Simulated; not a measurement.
Results of a calculation; reference values are marked as such.
All-electron atom: Fe in [Ar] 3d6 4s2.

Level of theory: scalar-relativistic Kohn-Sham, MS2 meta-GGA, spin-polarised, spherical densities, finite nucleus; open shells are filled with parallel spins first; meta-GGA in the generalised Kohn-Sham scheme; Fermi nuclear charge, rms radius 3.7377 fm (a radial shooting solver on a logarithmic mesh with Libxc functionals).

Energy parts (eV):
total: -34631.934
kinetic: 35046.574
electron-nucleus: -82807.115
Hartree: 14647.556
exchange-correlation: -1518.948

Orbitals (lengths in bohr, moments of r in powers of bohr; r(max) is where P^2 peaks; r(90%) holds 90 % of the orbital's charge):
orbital  occ.  eigenvalue (eV)  r(90%)   r(max)
1s up       1        -7013.866   0.104  0.03826
1s down     1        -7013.828   0.104  0.03826
2s up       1        -827.2317   0.413   0.2218
2s down     1        -825.7847   0.412   0.2216
2p up       3        -701.5736   0.386   0.1803
2p down     3        -700.2025   0.385   0.1801
3s up       1         -98.6976    1.21   0.7007
3s down     1         -94.1128    1.21   0.7016
3p up       3         -63.1878    1.31   0.7147
3p down     3         -58.4262    1.33   0.7161
3d up       5          -9.0502    1.94   0.7119
3d down     1          -4.5439    2.27   0.7229
4s up       1          -5.6703    4.43    2.356
4s down     1          -4.9818    4.77    2.551

The highest occupied level is 3d down at -4.544 eV. The density falls to 0.001 e/bohr^3 at r = 4.48 bohr. For comparison, the ionisation energy in NIST's Atomic Spectra Database is 7.902 eV (measured). In exact Kohn-Sham theory the highest level is minus the ionisation energy, but local and semilocal functionals leave it too shallow, through self-interaction and a potential that decays too fast; potentials with the right tail come closer.

The run behind this took 0.16 s of wall time on one thread (processor not recorded).
